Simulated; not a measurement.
Species: Nb2+. Configuration: [Ar] 3d10 4s2 4p5 4d3 4f1 (not the ground configuration).

Method: scalar-relativistic Kohn-Sham, SCAN, spin-polarised, spherical densities, finite nucleus; open shells are filled with parallel spins first (spin-orbit coupling, left out, can overturn this in heavy ions); meta-GGA in the generalised Kohn-Sham scheme; Fermi nuclear charge, rms radius 4.324 fm; computed with a radial shooting solver on a logarithmic mesh with Libxc functionals.

Energy parts (eV):
total: -103891.352
kinetic: 106974.583
electron-nucleus: -249239.181
Hartree: 41601.632
exchange-correlation: -3228.386

Orbitals (lengths in bohr, moments of r in powers of bohr; r(90%) holds 90 % of the orbital's charge):
orbital,occ.,eigenvalue (eV),r(90%),<r^4>,<r>,<1/r>
1s up,1,-18879.86,0.0646,8.004e-06,0.03610,42.39
1s down,1,-18879.67,0.0646,8.004e-06,0.03610,42.39
2s up,1,-2678.577,0.244,0.001492,0.1579,9.543
2s down,1,-2678.031,0.244,0.001491,0.1579,9.544
2p up,3,-2391.823,0.224,0.001073,0.1377,9.272
2p down,3,-2391.296,0.224,0.001073,0.1377,9.273
3s up,1,-475.9665,0.653,0.07776,0.4419,3.264
3s down,1,-475.6030,0.653,0.07766,0.4420,3.262
3p up,3,-381.2525,0.673,0.08709,0.4449,3.097
3p down,3,-380.7884,0.672,0.08678,0.4449,3.095
3d up,5,-227.3229,0.693,0.1001,0.4327,2.856
3d down,5,-226.6089,0.692,0.09895,0.4323,2.856
4s up,1,-88.3493,1.66,3.298,1.148,1.177
4s down,1,-84.0711,1.66,3.255,1.141,1.189
4p up,3,-63.1590,1.86,5.149,1.266,1.052
4p down,2,-58.6099,1.86,5.086,1.259,1.063
4d up,3,-27.3109,2.58,18.77,1.675,0.7834
4f up,1,-6.4192,7.74,1448,5.108,0.2345

The highest occupied level is 4f up at -6.419 eV. Spin moment in Bohr magnetons: 5.

Empty levels of this run are not shown, since the potential may be unsettled where no density lies.

Timing: the run behind this took 0.28 s (wall time) on one thread (processor not recorded).
